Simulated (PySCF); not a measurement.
BBrClF (SMILES FB(Cl)Br), singlet, geometry from GFN2-xTB; PySCF with PBE0/6-31G, IEF-PCM(water).

A correct input:

PySCF was given this input:
```python
from pyscf import gto, scf, dft, solvent

mol = gto.M(
    atom='''
B    -0.635306    0.090602   -0.262852
F    -1.721396   -0.651233   -0.320833
Cl   -0.659436    1.656328   -0.954701
Br    0.853700   -0.649985    0.583762
''',
    basis='6-31g',
    charge=0,
    spin=0,
    verbose=4,
)

mf = dft.RKS(mol)
mf.xc = 'pbe0'
mf = mf.PCM()
mf.with_solvent.method = 'IEF-PCM'
mf.with_solvent.eps = 78.3553
mf.kernel()
```

It converges to -3158.15097 Eh.

Edit:
```diff
 mf = mf.PCM()
-mf.with_solvent.method = 'IEF-PCM'
+mf.with_solvent.method = 'IEFPCM-SMD'
 mf.with_solvent.eps = 78.3553
```

Problem. Predict the outcome of the edited job.

Solution. The model's name is misspelt. The program stops before any SCF cycle: `RuntimeError: Unknown implicit solvent model: IEFPCM-SMD`.

Edit:
```diff
 mf.with_solvent.method = 'IEF-PCM'
-mf.with_solvent.eps = 78.3553
+mf.with_solvent.eps = 'water'
 mf.kernel()
```

Problem. Predict the outcome of the edited job.

Solution. Eps was given the solvent's name. The program stops before any SCF cycle: `TypeError: unsupported operand type(s) for -: 'str' and 'float'`.
